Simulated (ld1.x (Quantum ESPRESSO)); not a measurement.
**V (Z = 23): PAW pseudisation with LDA (PZ), scalar-relativistic reference atom.**

ld1.x (Quantum ESPRESSO) 7.5 was run on this input:

```
&input
   title='V', zed=23., rel=1, dft='PZ', iswitch=3,
   config='[Ar] 3d3 4s1.5 4p0',
   nld=3, rlderiv=2.25, eminld=-7.0, emaxld=5.0, deld=0.02
 /
 &inputp
   pseudotype=3, lpaw=.true., tm=.true., lloc=-1, rcloc=1.25,
   nlcc=.true., new_core_ps=.true., rcore=1.30,
   which_augfun='PSQ', rmatch_augfun_nc=.true.,
   file_pseudopw='V.UPF', file_wfcaegen='ae.wfc', file_wfcncgen='nc.wfc', file_beta='beta', file_chi='chi', file_wfcusgen='us.wfc'
 /
6
3S  1  0   2.00   0.00  1.40  1.60  0.0
4S  2  0   1.50   0.00  1.40  1.60  0.0
3P  2  1   6.00   0.00  1.65  2.05  0.0
4P  3  1   0.00   0.00  1.65  2.05  0.0
3D  3  2   3.00   0.00  1.20  1.45  0.0
3D  3  2   0.00   2.60  1.20  1.45  0.0
 &test
   configts(1)='3s2 3p6 3d3 4s1.5 4p0'
 /
```

Command:

```bash
ld1.x < V.in > V.out
```

Output (shortened: banner, matrices, multipoles, cross overlaps and the repeated all-electron block are left out):

```
Program LD1 v.7.5
     --------------------------- All-electron run ----------------------------

     V
     scalar relativistic calculation

     atomic number is 23.00
     dft =PZ   lsd =0 sic =0 latt =0  beta=0.20 tr2=1.0E-14
     Exchange-correlation= PZ
                           (   1   1   0   0   0   0   0)
     mesh =1181 r(mesh) = 100.93793 a.u. xmin = -7.00 dx = 0.01250
     1 Ry =  13.60569312 eV, c = 137.03599908

     n l     nl                  e(Ry)          e(Ha)          e(eV)
     1 0     1S 1( 2.00)      -393.5749      -196.7875     -5354.8593
     2 0     2S 1( 2.00)       -44.4450       -22.2225      -604.7048
     2 1     2P 1( 6.00)       -37.2241       -18.6120      -506.4596
     3 0     3S 1( 2.00)        -5.4011        -2.7005       -73.4851
     3 1     3P 1( 6.00)        -3.4997        -1.7499       -47.6159
     3 2     3D 1( 3.00)        -0.6601        -0.3300        -8.9807
     4 0     4S 1( 1.50)        -0.5812        -0.2906        -7.9079
     4 1     4P 1( 0.00)        -0.3052        -0.1526        -4.1531

     final scf error:  5.3E-15 reached in  28 iterations

     Etot =   -1893.882671 Ry,    -946.941335 Ha,  -25767.586426 eV

     Ekin =    1910.428442 Ry,     955.214221 Ha,   25992.703118 eV
     Encl =   -4505.920282 Ry,   -2252.960141 Ha,  -61306.168596 eV
     Eh   =     787.680669 Ry,     393.840335 Ha,   10716.941462 eV
     Exc  =     -86.071500 Ry,     -43.035750 Ha,   -1171.062410 eV

     normalization and overlap integrals

     s(1S/1S) =  1.000000  <r> =   0.0666  <r2> =    0.0060  r(max) =   0.0435
     s(2S/2S) =  1.000000  <r> =   0.3091  <r2> =    0.1129  r(max) =   0.2565
     s(2P/2P) =  1.000000  <r> =   0.2745  <r2> =    0.0929  r(max) =   0.2074
     s(3S/3S) =  1.000000  <r> =   0.9506  <r2> =    1.0439  r(max) =   0.8204
     s(3P/3P) =  1.000000  <r> =   1.0181  <r2> =    1.2239  r(max) =   0.8411
     s(3D/3D) =  1.000000  <r> =   1.4149  <r2> =    2.6700  r(max) =   0.8843
     s(4S/4S) =  1.000000  <r> =   3.1533  <r2> =   11.3920  r(max) =   2.6565
     s(4P/4P) =  1.000000  <r> =   4.0525  <r2> =   18.9828  r(max) =   3.3686

     ------------------------ End of All-electron run ------------------------

     --------------------- Generating PAW atomic setup --------------------

      Generating local potential from pseudized AE potential:
      Matching radius rcloc =   1.2500

      Local pseudo, rcloc= 1.239 Estimated cut-off energy=    15.88 Ry

      Computing core charge for nlcc:

       r > 1.30 : true rho core
      Core charge pseudized with two Bessel functions
      Integrated core pseudo-charge :   0.02
      Wfc-us  3S rcutus= 1.591  Estimated cut-off energy=    21.42 Ry
      Wfc-us  4S rcutus= 1.591  Estimated cut-off energy=    43.93 Ry
      Wfc-us  3P rcutus= 2.043  Estimated cut-off energy=    20.80 Ry
      Wfc-us  4P rcutus= 2.043  Estimated cut-off energy=    39.63 Ry
      Wfc-us  3D rcutus= 1.440  Estimated cut-off energy=    55.00 Ry
      Wfc-us  3D rcutus= 1.440  Estimated cut-off energy=    95.15 Ry

     Required augmentation: PSQ   radius:    2.050000

     Q pseudized with Bessel functions
     Expected ecutrho=     298.8696 due to l1=  2   l2=  2

     Estimated PAW energy = -209.210873 Ryd

     ------------------- End of pseudopotential generation -------------------

     Computing logarithmic derivative in   2.24403
     Computing logarithmic derivative in   2.24403
     Computing the partial wave expansion
     R is outside the sphere for l=    0 j= 0.00
     R is outside the sphere for l=    0 j= 0.00
     R is outside the sphere for l=    1 j= 0.00
     R is outside the sphere for l=    1 j= 0.00
     R is outside the sphere for l=    2 j= 0.00
     R is outside the sphere for l=    2 j= 0.00

     ---------------------- Testing the pseudopotential ----------------------

     V
     scalar relativistic calculation

     atomic number is 23.00   valence charge is 13.00
     dft = SLA  PZ   NOGX NOGC   lsd =0 sic =0 latt =0  beta=0.20 tr2=1.0E-14
     mesh =1181 r(mesh) = 100.93793 xmin = -7.00 dx = 0.01250

     n l     nl             e AE (Ry)        e PS (Ry)    De AE-PS (Ry)
     1 0     3S   1( 2.00)       -5.40106       -5.40104       -0.00002
     2 1     3P   1( 6.00)       -3.49971       -3.49969       -0.00002
     3 2     3D   1( 3.00)       -0.66007       -0.66005       -0.00001
     2 0     4S   1( 1.50)       -0.58122       -0.58121       -0.00001
     3 1     4P   1( 0.00)       -0.30525       -0.30524       -0.00000

     eps = 1.5E-15  iter = 13

     Etot =   -1893.882671 Ry,    -946.941335 Ha,  -25767.586426 eV
     Etotps =  -209.210867 Ry,    -104.605433 Ha,   -2846.458849 eV

     Ekin =     167.114000 Ry,      83.557000 Ha,    2273.701806 eV
     Encl =    -403.373210 Ry,    -201.686605 Ha,   -5488.172114 eV
     Ehrt =     113.119870 Ry,      56.559935 Ha,    1539.074241 eV
     Ecxc =     -86.071527 Ry,     -43.035763 Ha,   -1171.062781 eV
     (Ecc =      -0.006578 Ry,      -0.003289 Ha,      -0.089499 eV)

     ---------------------- End of pseudopotential test ----------------------
```

The ghost test of this file was not conclusive. Its overlap operator is not positive definite in a basis up to 400 Ry (lowest eigenvalue p -2.56), so the file is unfit for use: the generalised eigenproblem breaks down once the basis is large enough, and its test numbers describe a broken file.

Generation and configuration tests took about 2.8 s on one core of a shared server CPU.
